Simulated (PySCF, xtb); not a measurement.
(E)-1,1-difluorobut-2-ene (C4H6F2), SMILES C(/C)=C\C(F)F.

GFN2-xTB in xtb at its own geometry gives an orbital gap of 5.25 eV and a dipole moment of 3.34 D.

Coordinates come from a PBE0-D3(BJ)/def2-SVP optimisation. One conformer was computed; it need not be the lowest.

Q: What does PBE/def2-TZVP in PySCF give? (An estimate is asked for; the answer gives what the named calculation found.)

A: gap 5.41 eV (levels -6.63 and -1.22 eV), dipole 2.30 D.
